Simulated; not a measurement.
Values are calculated unless marked as measured or tabulated.
All-electron atom: the polonium ion Po+ in [Hg] 6p3 (the NIST ground configuration). Level of theory: non-relativistic Kohn-Sham, PBE, spin-unpolarised, spherical densities, point nucleus; relativity is left out, which matters for an element this heavy (a radial shooting solver on a logarithmic mesh with Libxc functionals).

Normalised radial functions P(r) = r R(r), r in bohr:

r	4f	6p
0.001491	0.0000	0.0009
0.001735	0.0000	0.0012
0.00202	0.0000	0.0016
0.002352	0.0000	0.0022
0.002738	0.0000	0.0029
0.003187	0.0000	0.0039
0.003711	0.0000	0.0052
0.00432	0.0000	0.0068
0.005029	0.0000	0.0090
0.005854	0.0000	0.0117
0.006815	0.0000	0.0152
0.007934	0.0001	0.0197
0.009237	0.0001	0.0252
0.01075	0.0002	0.0320
0.01252	0.0004	0.0401
0.01457	0.0007	0.0496
0.01697	0.0013	0.0603
0.01975	0.0022	0.0719
0.02299	0.0038	0.0837
0.02677	0.0065	0.0945
0.03116	0.0109	0.1028
0.03628	0.0182	0.1063
0.04223	0.0298	0.1026
0.04916	0.0482	0.0891
0.05724	0.0764	0.0638
0.06663	0.1187	0.0265
0.07819	0.1841	-0.0233
0.09103	0.2717	-0.0745
0.106	0.3895	-0.1198
0.1234	0.5406	-0.1469
0.1436	0.7236	-0.1436
0.1672	0.9309	-0.1028
0.1946	1.1466	-0.0267
0.2266	1.3474	0.0696
0.2638	1.5052	0.1595
0.3071	1.5929	0.2114
0.3575	1.5909	0.2002
0.4162	1.4947	0.1182
0.4845	1.3167	-0.0180
0.5641	1.0833	-0.1706
0.6567	0.8284	-0.2912
0.7645	0.5857	-0.3371
0.89	0.3797	-0.2850
1.036	0.2234	-0.1394
1.206	0.1181	0.0690
1.404	0.0554	0.2956
1.635	0.0227	0.4960
1.903	0.0080	0.6369
2.215	0.0024	0.7004
2.579	0.0006	0.6838
3.002	0.0001	0.6003
3.495	0.0000	0.4751
4.069	0.0000	0.3392
4.737	0.0000	0.2177
5.515	0.0000	0.1240
6.42	0.0000	0.0614
7.474	0.0000	0.0259
8.701	0.0000	0.0091

4f: eigenvalue -204.19 eV, 0 radial nodes, <r> = 0.420 bohr, 90 % of the charge inside 0.660 bohr. 6p: eigenvalue -12.981 eV, 4 radial nodes at r = 0.0728, 0.203, 0.476, 1.15 bohr, <r> = 2.69 bohr, 90 % of the charge inside 3.94 bohr.

Run time: the run behind this took 0.12 s of wall time on one thread (processor not recorded).
